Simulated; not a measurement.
Reactions of `CO[SiH](F)[O][GeH3]`.

Computed with an electronic-structure code on PBE0-D4/def2-TZVP structures; ΔE is electronic, products minus reactants. CCSD(T)/CBS adds triple-zeta CCSD(T) − MP2 to the extrapolated MP2 energy (def2 sets, frozen cores). This one scheme is used for every species. Functionals use def2-TZVPP. For Ge outer-core shells are correlated without core-valence functions, which leaves a few kJ/mol of doubt a bond. Scalar relativity is left out up to krypton. Each species was taken in one conformer, which may not be the lowest.

```tsv
reaction	ωB97X-V (eV)
`CO[SiH](F)[O][GeH3]` + `F[SiH2]S[SiH](F)F` → `CO[SiH](F)S[SiH2]F` + `F[SiH](F)[O][GeH3]`	-0.06
`CO[SiH](F)[O][GeH3]` + `O[SiH2]F` → `CO[SiH](F)O[SiH2]F` + `[OH][GeH3]`	0.06
`CO[SiH](F)[O][GeH3]` + H–F → `F[SiH](F)[O][GeH3]` + CH₃OH	-0.44
`CO[SiH](F)[O][GeH3]` + H₂O → `O[SiH](F)[O][GeH3]` + CH₃OH	0.01
`CO[SiH](F)[O][GeH3]` + silanol → `CO[SiH](F)O[SiH3]` + `[OH][GeH3]`	0.02
`CO[SiH](F)[O][GeH3]` + `[CH3][Al]([OH])[F]` → `[CH3][Al]([F])[O][GeH3]` + `CO[SiH](O)F`	0.06
`CO[SiH](F)[O][GeH3]` + `N[SiH](O)O` → `O[SiH](O)[NH][GeH3]` + `CO[SiH](O)F`	0.33
`CO[SiH](F)[O][GeH3]` + `N=C=O` → `CO[SiH](F)N=C=O` + `[OH][GeH3]`	0.31
`CO[SiH](F)[O][GeH3]` → `CO[SiH](O)F` + `[GeH2]`	2.25
`CO[SiH](F)[O][GeH3]` → `[OH][GeH2][CH2][SiH](O)F`	0.19
```

Task: Give the CCSD(T)/CBS values in the same order. (Best estimate.)

Result: Computed: -0.08, 0.05, -0.40, 0.04, 0.02, 0.06, 0.30, 0.32, 2.17, 0.09 eV.

Largest T1 diagnostic: 0.018, for `N=C=O`.

Wall times of runs on species here (2 to 13 atoms): PBE0-D4/def2-TZVPP single point (22 runs), 0.15 to 27 s each on 2 to 4 threads, plus one NVIDIA H100 GPU for 7 of the runs; PBE0-D4/def2-TZVP vibrational analysis (16 runs), 0.8 s to 3.6 min each on 2 to 4 threads, plus one NVIDIA H100 GPU for 2 of the runs. They ran on various AMD EPYC, Arm Neoverse and Intel Xeon processors (where recorded). Some hosts and some GPUs were shared with other jobs. The program was a development build.
